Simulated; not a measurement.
Geometry (Å), basis def2-TZVPD:
```xyz
2

Cu     0.00000     0.00000    -0.77981
Cl     0.00000     0.00000     1.33027
```

Output of a run of the program:

```
WARN dft: RAYON_NUM_THREADS=1 ignored (pool sized by the plan → 1); use --threads N
Functional definition: B2PLYP
integrals: 0.06 GiB planned
744 factors; integrals over basis functions are off by at most 1.3e-3 eV
mean field: 0.47 GiB planned
mean field evaluation 1: about -57119.7899 eV, gradient 1.1e2 eV
mean field evaluation 2: about -57119.9236 eV, gradient 1.1e2 eV
mean field evaluation 4: about -57131.2706 eV, gradient 5.2e1 eV
mean field evaluation 8: about -57137.9859 eV, gradient 7.4e-1 eV
mean field evaluation 16: about -57138.0354 eV, gradient 1.4e-2 eV
mean field evaluation 32: about -57138.0329 eV, gradient 1.1e-1 eV
mean field evaluation 64: about -57138.0354 eV, gradient 4.8e-6 eV
mean field -57138.03536836 eV, -2099.7840702357 hartree, gradient 4.8e-6 eV, S^2 0.758261; 2 other end points of the search recorded, 0 dependent functions left out
14 core orbitals not correlated
reference -57138.03549678 eV, -2099.7840749554 hartree; 9, 8 occupied and 71, 72 virtual orbitals, 744 factors
second order -19.03042178 eV of doubles, -0.00000000 eV of singles
Total energy: -57143.17371067 eV, -2099.9729008327 hartree
```

Question: Write an input that produces this run.

Answer: One answer among several that fit: 
Input:
```yaml
crystal:
  periodic: [false, false, false]
  atoms:
    - {symbol: Cu, position_ang: [-0.00000000, -0.00000000, -0.77981385]}
    - {symbol: Cl, position_ang: [0.00000000, 0.00000000, 1.33027069]}
basis:
  gaussian:
    orbitals: def2-TZVPD
hamiltonian:
  xc: {name: B2PLYP}
total_charge: 1
magnetization: {spin_polarized: true, initial_magnetization: 1}
correlation: {electrons: outside_noble_gas}
```
